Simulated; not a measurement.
Reactions of CH5FSiTe, SMILES `F[SiH2]C[TeH]`.

Calculated with an electronic-structure code (gas phase, PBE0-D4/def2-TZVP geometries, no zero-point term in ΔE). CCSD(T)/CBS is the MP2 limit (def2-TZVPP, def2-QZVPP) plus CCSD(T) − MP2 in def2-TZVPP, frozen cores. This one scheme is used for every species. Double bonds are as drawn, so ΔE can hold a change between cis and trans. def2 core potentials past Kr. For Ge, Te outer-core shells are correlated without core-valence functions, which leaves a few kJ/mol of doubt a bond. Scalar relativity is left out up to krypton. Each species was taken in one conformer, which may not be the lowest.

```
                                                                          reaction  CCSD(T)/CBS(def2) (kcal/mol)
                                          `F[SiH2]C[TeH]` + H₂ → H₂Te + `C[SiH2]F`                             ?
`F[SiH2]C[TeH]` + `F[SiH](F)[NH][GeH3]` → `F[SiH2]N[SiH](F)F` + `[GeH3][CH2][TeH]`                         -10.7
                                    `F[SiH2]C[TeH]` + HCl → `ClC[TeH]` + `F[SiH3]`                          21.5
                               `F[SiH2]C[TeH]` + `C=NC` → `C=NC[TeH]` + `C[SiH2]F`                          -0.8
                 `F[SiH2]C[TeH]` + `[CH3][GeH3]` → `[CH3][GeH2][TeH]` + `C[SiH2]F`                         -24.8
                 `F[SiH2]C[TeH]` + `C[SiH](N)CN` → `C[SiH](N)[TeH]` + `NCC[SiH2]F`                         -15.4
            `F[SiH2]C[TeH]` + trichlorosilane → `Cl[Si](Cl)(Cl)[TeH]` + `C[SiH2]F`                         -21.1
                 `F[SiH2]C[TeH]` + `C=CO[SiH2]F` → `F[SiH2]O[SiH2]F` + `C=CC[TeH]`                         -38.2
                       `F[SiH2]C[TeH]` + `C/C=N/CF` → `C/C=N\C[TeH]` + `FC[SiH2]F`                             ?
                       `F[SiH2]C[TeH]` + `NC1=NC1F` → `FC1N=C1[TeH]` + `NC[SiH2]F`                             ?
```

Task: Fill in the missing values. (Estimate.)

Result: The calculation gave: `F[SiH2]C[TeH]` + H₂ → H₂Te + `C[SiH2]F`: -12.0 kcal/mol; `F[SiH2]C[TeH]` + `C/C=N/CF` → `C/C=N\C[TeH]` + `FC[SiH2]F`: +14.0 kcal/mol; `F[SiH2]C[TeH]` + `NC1=NC1F` → `FC1N=C1[TeH]` + `NC[SiH2]F`: +16.7 kcal/mol.

Largest T1 diagnostic: 0.013, for `NC1=NC1F`.

Wall times of runs on species here (2 to 15 atoms): PBE0-D4/def2-TZVPP single point (28 runs), 0.05 to 21 s each on 2 to 4 threads; MP2/def2-QZVPP single point (23 runs), 11 s to 1.7 min each on 2 to 4 threads; PBE0-D4/def2-TZVP relaxation (28 runs), 0.15 s to 2.8 min each on 2 to 4 threads; CCSD(T)/def2-TZVPP single point (28 runs), 0.1 s to 16 min each on 2 to 4 threads, plus one NVIDIA H100 GPU for one of the runs. They ran on various AMD EPYC, Arm Neoverse and Intel Xeon processors (where recorded). Some hosts and some GPUs were shared with other jobs. The program was a development build.
